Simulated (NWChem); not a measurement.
```json
[
 {"": "A", "SMILES": "[Cl][Ti]([Cl])([Cl])[OH]", "formula": "TiHOCl3", "geometry optimised at": "PBE0/def2-SVP"},
 {"": "B", "SMILES": "[Cl][Zr]([Cl])([Cl])[OH]", "formula": "ZrHOCl3", "geometry optimised at": "PBE0/def2-SVP"},
 {"": "C", "SMILES": "[Si](Cl)(Cl)(O)Cl", "formula": "SiHOCl3", "geometry optimised at": "PBE0/def2-SVP"},
 {"": "D", "SMILES": "O=[Se]=O", "formula": "SeO2", "geometry optimised at": "B3LYP/6-31G* (spherical d)"}
]
```

Problem. Rank by static isotropic polarisability, lowest first, as NWChem gives it at PBE/def2-SVPD; def2 core potentials past Kr. Flexible species stand in one conformer each, which need not be the lowest.

Solution. D (33.0 bohr³), C (70.6 bohr³), A (87.6 bohr³), B (91.2 bohr³)
